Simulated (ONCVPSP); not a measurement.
Scattering properties, ONCV potential for carbon (C)

```
Element                 : C (Z = 6)
Generator               : ONCVPSP 4.0.1
Type                    : optimised norm-conserving Vanderbilt (ONCV)
Functional              : PBE
Relativity              : scalar-relativistic
Frozen core             : [He]
Valence charge          : 4
Reference configuration : 2s1 (charge +3)
Partial waves           : 2s: rc 1.15 bohr, ncon 4, nbas 8, qcut 6.6 1/bohr, 2 projectors, debl 3.5 Ha; p scattering state at 0.41 Ha: rc 0.90 bohr, ncon 4, nbas 7, qcut 10.9 1/bohr, 1 projector; d scattering state at 0.12 Ha: rc 1.00 bohr, ncon 4, nbas 9, qcut 8.3 1/bohr, 1 projector
Local potential         : polynomial inside 0.65 bohr (lpopt 5, dvloc0 1 Ha)
Core correction         : Teter function, fcfact 1.75, rcfact 1.75
```

In the p channel the program set the typed energies aside and used 0.050 Ha.

The phase is arctan(r·R′/R) of the radial function R(r), unwrapped; energies in Ha, scanned from -4 to 5 Ha. A pole is an energy at which the radial function vanishes at the test radius. The pseudo phase is shifted by a multiple of π to meet the all-electron one at the reference energy, and phase errors are pseudo minus all-electron; the curves can meet again beyond the range given. Levels narrower than the energy grid can be missing from the lists of poles.

| channel | radius (bohr) | reference energy (Ha) | poles, all-electron | poles, pseudo | unbroken range about the reference energy with phases within 0.05 rad | phase error 1 Ha above the reference energy (rad) |
| --- | --- | --- | --- | --- | --- | --- |
| s | 1.16 | -2.06 | 1.82 | 1.82 | the whole range | -0.000 |
| p | 0.91 | 0.05 | 3.25 | 3.29 | the whole range | +0.000 |
| d | 1.01 | 0.12 | none | none | the whole range | +0.000 |

Phases in the d channel:

| E (Ha) | all-electron | pseudo |
| --- | --- | --- |
| -3.98 | 1.085 | 1.085 |
| -3.74 | 1.068 | 1.068 |
| -3.50 | 1.049 | 1.050 |
| -3.26 | 1.029 | 1.029 |
| -3.02 | 1.007 | 1.007 |
| -2.78 | 0.982 | 0.982 |
| -2.54 | 0.955 | 0.955 |
| -2.30 | 0.925 | 0.925 |
| -2.06 | 0.892 | 0.892 |
| -1.82 | 0.854 | 0.855 |
| -1.58 | 0.813 | 0.813 |
| -1.34 | 0.765 | 0.766 |
| -1.10 | 0.712 | 0.712 |
| -0.86 | 0.652 | 0.652 |
| -0.62 | 0.584 | 0.584 |
| -0.38 | 0.507 | 0.507 |
| -0.14 | 0.420 | 0.420 |
| 0.10 | 0.322 | 0.322 |
| 0.34 | 0.214 | 0.215 |
| 0.58 | 0.098 | 0.098 |
| 0.82 | -0.026 | -0.026 |
| 1.06 | -0.153 | -0.153 |
| 1.30 | -0.280 | -0.280 |
| 1.54 | -0.403 | -0.403 |
| 1.78 | -0.519 | -0.518 |
| 2.02 | -0.625 | -0.624 |
| 2.26 | -0.721 | -0.720 |
| 2.50 | -0.807 | -0.806 |
| 2.74 | -0.883 | -0.882 |
| 2.98 | -0.951 | -0.949 |
| 3.22 | -1.010 | -1.008 |
| 3.46 | -1.063 | -1.061 |
| 3.70 | -1.109 | -1.107 |
| 3.94 | -1.151 | -1.149 |
| 4.18 | -1.188 | -1.186 |
| 4.42 | -1.222 | -1.220 |
| 4.66 | -1.252 | -1.250 |
| 4.90 | -1.280 | -1.278 |

Timing: the ONCVPSP run behind this needed 2.2 s of wall time on one thread (processor not recorded).
